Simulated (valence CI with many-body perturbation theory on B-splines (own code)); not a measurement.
Energy levels of Hs⁵⁷⁺

Level of theory: relativistic CI+MBPT: five valence electrons over a frozen Dirac-Fock core [Kr] 4d10, radial functions for each j: 7 s, 7 p, 7 d, 7 f, 4 g, 2 h, with the one-electron correlation potential Σ1 (screened to all orders), the two-electron term Σ2, the three-electron term Σ3, Breit, model QED; selected single and double excitations, second order for the rest, scaled by the run's own slope (own B-spline code, finite nucleus).

The last digits are not significant, and no measured levels were compared; by estimate large intervals hold to a few tenths of a per cent, small ones and those within an open d or f shell to about a per cent. Among the levels kept, up to 950 cm⁻¹ of a level comes from second order outside the variational space, and about a tenth of that is noise between levels of different J, which matters for small intervals. Only levels of the ground parity were solved; by the run's estimate the other parity begins above the list, which can be wrong where configurations are misplaced. The start configuration was taken from a lighter ion of the sequence.

Levels 181 to 193 of 193, with energies above the lowest level, (4f5/2^5) J=5/2. "Leading %" is the weight of the configuration and term that name the level; weights of strongly mixed levels are sums over their largest components and can fall short. In the jj column 3d3/2^4 stands for four electrons in 3d with j = 3/2. Lifetimes count E1, E2, E3, M1 and M2 decay at the calculated energies, and are blank where another channel may lead or the interval is too uncertain; long ones can be off by a factor of two.

| No. | Configuration | Term | J | E (cm⁻¹) | Leading % | Lifetime | g | Leading jj |
| --- | --- | --- | --- | --- | --- | --- | --- | --- |
| 181 | 4f⁵ | ⁴F° | 3/2 | 1336300 | 28 | 900 ns | 0.997 | 4f5/2 4f7/2^4 (96 %) |
| 182 | 4f⁵ | ²F° | 5/2 | 1344000 | 25 | 809 ns | 1.014 | 4f5/2 4f7/2^4 (94 %) |
| 183 | 4f⁵ | ²G° | 9/2 | 1349200 | 45 | 1.11 μs | 1.059 | 4f5/2 4f7/2^4 (92 %) |
| 184 | 4f⁵ | ²F° | 7/2 | 1358900 | 38 | 1.22 μs | 1.084 | 4f5/2 4f7/2^4 (88 %) |
| 185 | 4f⁵ | ²D° | 5/2 | 1359600 | 59 | 1.20 μs | 1.106 | 4f5/2 4f7/2^4 (62 %) |
| 186 | 4f⁵ | ²K° | 13/2 | 1369100 | 43 | 1.28 μs | 1.013 | 4f5/2 4f7/2^4 (96 %) |
| 187 | 4f⁵ | ²H° | 11/2 | 1378900 | 57 | 1.22 μs | 1.080 | 4f5/2 4f7/2^4 (84 %) |
| 188 | 4f⁵ | ²P° | 1/2 | 1418800 | 83 | 1.15 μs | 0.552 | 4f5/2 4f7/2^4 (93 %) |
| 189 | 4f⁵ | ²H° | 9/2 | 1418800 | 41 | 1.15 μs | 1.023 | 4f5/2 4f7/2^4 (87 %) |
| 190 | 4f⁵ | ²P° | 3/2 | 1424500 | 42 | 1.05 μs | 1.084 | 4f5/2 4f7/2^4 (64 %) |
| 191 | 4f⁵ | ²F° | 7/2 | 1432700 | 56 | 1.15 μs | 1.047 | 4f5/2 4f7/2^4 (81 %) |
| 192 | 4f⁵ | ⁴I° | 15/2 | 1434600 | 37 | 634 ns | 1.111 | 4f7/2^5 (96 %) |
| 193 | 4f⁵ | ²G° | 9/2 | 1481400 | 34 | 632 ns | 1.074 | 4f7/2^5 (89 %) |

Where two levels of one J and parity lie close, their mixing, g and order are uncertain.

The calculation behind this took 6.2 min on one thread of Intel Xeon at 2.3 GHz. The host was shared, so the time is rough.
